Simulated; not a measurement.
Values are calculated unless marked as measured or tabulated.
All-electron atom: Np XLVIII in [Kr] 4d10.

Level of theory: scalar-relativistic Kohn-Sham, PBE, spin-polarised, spherical densities, point nucleus (a radial shooting solver on a logarithmic mesh with Libxc functionals).

Energy parts (Ry):
| part | energy |
|---|---|
| total | -54631.3368 |
| kinetic | 65162.8080 |
| electron-nucleus | -131062.8324 |
| Hartree | 12049.7635 |
| exchange-correlation | -781.0759 |

Orbitals (lengths in bohr, moments of r in powers of bohr; <r^-3> diverges for s and p1/2; r(90%) holds 90 % of the orbital's charge):
orbital,occ.,eigenvalue (Ry),r(90%),<1/r>,<r>,<r^-3>
1s,2,-8923.930,0.0249,125.5,0.01341,-
2s,2,-1806.190,0.0881,29.57,0.05634,-
2p,6,-1521.400,0.0862,24.49,0.05270,49770
3s,2,-575.9180,0.212,10.96,0.1445,-
3p,6,-496.7436,0.222,9.542,0.1486,12350
3d,10,-430.5370,0.208,8.831,0.1351,1355
4s,2,-250.2701,0.420,5.119,0.2963,-
4p,6,-222.1318,0.447,4.574,0.3130,3912
4d,10,-196.0768,0.457,4.235,0.3134,418.9
5s,0,-138.0239,0.723,2.841,0.5215,-
5p,0,-125.8434,0.768,2.598,0.5516,1609

The highest occupied level is 4d at -2667.8 eV. For comparison, the ionisation energy in NIST's Atomic Spectra Database is 2675 eV (theoretical). In exact Kohn-Sham theory the highest level is minus the ionisation energy; the functional's error, spin-orbit coupling or QED terms that a run lacks, the filling of open shells and the uncertainty of a tabulated value can all part the two. The density falls to 0.001 e/bohr^3 at r = 0.89 bohr. Summed over all electrons, <r^2> = 2.429 bohr^2, which gives a Langevin (diamagnetic) susceptibility term of -1.92 x 10^-6 cm^3/mol.

Beside tabulated values, note that scalar-relativistic runs lack spin-orbit coupling.

The calculation behind this needed 0.5 s of wall time on one thread (processor not recorded).
